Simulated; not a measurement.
Results of a calculation; reference values are marked as such.
Exchange energies: the exact (Fock) value of the Kohn-Sham orbitals and density-functional approximations, as 100 (|E| - |E exact|)/|E exact|, negative where the magnitude is too small. Species: Tl2+ [Xe] 4f14 5d10 6s1; Rg [Rn] 5f14 6d10 7s1; Cs [Xe] 6s1. Level of theory: non-relativistic Kohn-Sham, PBE, spin-polarised, spherical densities, point nucleus (a radial shooting solver on a logarithmic mesh with Libxc functionals). Every spin shell is full or empty, so the densities are truly spherical. Functionals are evaluated on that one density, not self-consistently.

functional           Tl2+        Rg        Cs
exact (hartree)  -351.707  -586.915  -184.037
LDA                 -3.78     -3.29     -4.69
PBE                 -0.34     -0.35     -0.43
PW86                -0.40     -0.52     -0.24
WC                  -0.62     -0.56     -0.84
AM05                -3.59     -3.15     -4.39
EV93                -0.51     -0.61     -0.38
revTPSS             -0.90     -0.90     -0.94
r2SCAN              -0.18     -0.27     -0.14
Tao-Mo              -0.83     -0.84     -0.83

Time and hardware: 3 timed runs behind this needed 0.35 to 0.53 s of wall time each, on one thread (processor not recorded).
